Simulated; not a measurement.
Stepwise reaction of `C[S][Sn][S]C` with hydrogen chloride, as a gas-phase model of exchange steps in deposition or etching. ΔE in kJ/mol.

Isolated molecules relaxed with PBE0-D4/def2-TZVP; ΔE leaves out vibrations. CBS: MP2 limit from def2 TZ/QZ plus the TZ coupled-cluster correction, frozen cores. This one scheme is used for every species. Functionals use def2-TZVPP. B3LYP here is the variant with VWN-RPA as its local correlation; programs differ in this. def2 core potentials past Kr. For Sn outer-core shells are correlated without core-valence functions, which leaves a few kJ/mol of doubt a bond. One conformer a species, not always the lowest.

| step | reaction | PBE-D4 | B3LYP-D4 | ωB97M-V | CCSD(T)/CBS |
| --- | --- | --- | --- | --- | --- |
| 1 | `C[S][Sn][S]C` + HCl → `C[S][Sn][Cl]` + CH₃SH | -50.2 | -55.4 | -58.1 | -51.7 |
| 2 | `C[S][Sn][Cl]` + HCl → `[Cl][Sn][Cl]` + CH₃SH | -25.1 | -31.4 | -36.3 | -29.7 |

Task: By hand: ΔE of the 2 steps together at CCSD(T)/CBS.

Result: (-51.7) + (-29.7) = -81.4 kJ/mol, or -40.7 kJ/mol a step.

In ΔE each step is higher than the one before. All are downhill at CCSD(T)/CBS. PBE-D4 differs from CCSD(T)/CBS by 1.5 to 4.6 kJ/mol a step. Isolated molecules leave out the surface, adducts and barriers. Largest T1 diagnostic: 0.016.

Wall-clock times of runs on species here: PBE0-D4/def2-TZVP vibrational analysis (4 runs), 1.5 s to 2.8 min each. They ran on 2 to 4 threads of AMD EPYC 7R13 or Intel Xeon 6975P-C (where recorded), plus one NVIDIA H100 GPU for one of the runs. Some shared hosts and GPUs; development build.
